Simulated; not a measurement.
Reactions of `FCC=CC(F)F`.

Isolated molecules relaxed with PBE0-D4/def2-TZVP; ΔE leaves out vibrations. CCSD(T)/CBS is the MP2 limit (def2-TZVPP, def2-QZVPP) plus CCSD(T) − MP2 in def2-TZVPP, frozen cores. This one scheme is used for every species. Double bonds are as drawn, so ΔE can hold a change between cis and trans. Triplets are unrestricted, without spin–orbit coupling. Elements past krypton have def2 core potentials. For I, Se outer-core shells are correlated without core-valence functions, which leaves a few kJ/mol of doubt a bond. Scalar relativity is left out up to krypton. One conformer a species, not always the lowest.

```csv
reaction,MP2/CBS(def2) (eV),HF/CBS(def2) (eV)
`FC/C=C/C(F)F` + `B[SeH]` → `B[Se]CF` + `C=CC(F)F`,0.19,0.31
`FC/C=C/C(F)F` → `F[C]F` + `C=CCF`,2.86,2.31
`FC/C=C/C(F)F` + HI → `FC(F)/C=C/I` + `CF`,0.16,0.38
`FC/C=C/C(F)F` → `F/C=C\CF` + `[CH]F`,4.54,3.83
`FC/C=C/C(F)F` → `C/C(F)=C/C(F)F`,-0.28,-0.21
`FC/C=C/C(F)F` + H₂ → `C/C=C/C(F)F` + H–F,-1.22,-1.10
`FC/C=C/C(F)F` + H₂ → `C=CC(F)F` + `CF`,-0.39,-0.64
`FC/C=C/C(F)F` → `F/C=C/C(F)F` + `[CH2]` (triplet),4.69,3.09
`FC/C=C/C(F)F` + BH₃ → `BC(F)F` + `C=CCF`,0.03,0.01
`FC/C=C/C(F)F` → `FC1[C@@H](F)C[C@@H]1F`,0.39,0.60
```

**Question.** Give the CCSD(T)/CBS values in the same order. (Estimate.)

**Answer.** The calculation gave: 0.21, 2.64, 0.24, 4.25, -0.26, -1.16, -0.43, 4.56, 0.01, 0.42 eV.

Largest T1 diagnostic: 0.018, for `[CH]F`.

Wall-clock times of runs on species here (2 to 12 atoms): PBE0-D4/def2-TZVPP single point (20 runs), 0.05 to 6 s each; PBE0-D4/def2-TZVP vibrational analysis (20 runs), 0.15 s to 5.1 min each. They ran on 2 to 4 threads of various AMD EPYC and Arm Neoverse processors (where recorded). Some hosts were shared with other jobs. The program was a development build.
